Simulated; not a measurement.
`Cl[SiH2]O[SiH](Cl)Cl` + `C=COBO` → `[SiH3]O[SiH](Cl)Cl` + `C=COB(O)Cl`  (redistribution)

Computed with an electronic-structure code on PBE0-D4/def2-TZVP structures; ΔE is electronic, products minus reactants. CCSD(T)/CBS adds triple-zeta CCSD(T) − MP2 to the extrapolated MP2 energy (def2 sets, frozen cores). Functionals use def2-TZVPP. Each species was taken in one conformer, which may not be the lowest.

```csv
level,ΔE (kJ/mol),difference from CCSD(T)/CBS
PBE-D4,14.8,-3.9
r2SCAN-D4,15.3,-3.4
ωB97X-V,16.5,-2.2
ωB97M-V,17.7,-1.0
B2PLYP,15.9,-2.8
PBE,13.5,-5.2
r2SCAN,14.9,-3.8
PBE0,14.0,-4.7
MP2/def2-TZVPP,16.6,-2.1
SCS-MP2/def2-TZVPP,15.9,-2.8
CCSD(T)/def2-TZVPP,14.3,-4.4
HF/def2-QZVPP,16.4,-2.3
SCS-MP2/def2-QZVPP,18.8,0.1
HF/CBS(def2),16.6,-2.1
MP2/CBS(def2),21.0,2.3
CCSD/CBS(def2),18.9,0.2
CCSD(T)/CBS,18.7,0
```

Largest T1 diagnostic among the species: 0.013.

CCSD(T)/CBS has its own doubt, a few kJ/mol and more with outer-core shells, so smaller differences from it don't rank the levels.

Wall-clock times of runs on species here: PBE0-D4/def2-TZVP vibrational analysis (2 runs), 99 s to 2.6 min each. They ran on 2 to 4 threads of Arm Neoverse V2 (where recorded). Some shared hosts; development build.
